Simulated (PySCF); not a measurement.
**Radial density of Th⁷³⁺ (thorium, charge +73)**

B97-3, [Ne] 3s2 3p5, 2P determinant. All numbers are calculated (PySCF 2.14, no relativity, point nucleus, in an uncontracted even-tempered set (16 s from 24 bohr⁻², ratio 2.5; 10 p from 31 bohr⁻², ratio 2.5; 4 d from 120 bohr⁻², ratio 2.7; 4 f from 190 bohr⁻², ratio 2.7)).

| r (bohr) | 4πr²ρ (e/bohr) | 4πr²(ρα − ρβ) |
| --- | --- | --- |
| 0.000271 | 0.4618 | 0.0000 |
| 0.000456 | 1.264 | 0.0000 |
| 0.000767 | 3.381 | 0.0000 |
| 0.00129 | 8.706 | 0.0001 |
| 0.00217 | 21.03 | 0.0011 |
| 0.00365 | 45.61 | 0.0082 |
| 0.00614 | 82.80 | 0.0525 |
| 0.0103 | 113.3 | 0.2863 |
| 0.0174 | 109.7 | 1.1734 |
| 0.0292 | 114.2 | 2.8380 |
| 0.0491 | 144.9 | 1.9618 |
| 0.0826 | 71.12 | 0.6372 |
| 0.139 | 61.45 | 8.2050 |
| 0.234 | 16.69 | 2.2123 |
| 0.393 | 0.1819 | 0.0206 |

A non-relativistic calculation at this Z misses sizeable relativistic shifts. Spin-orbit coupling, absent here, splits the open shell strongly.
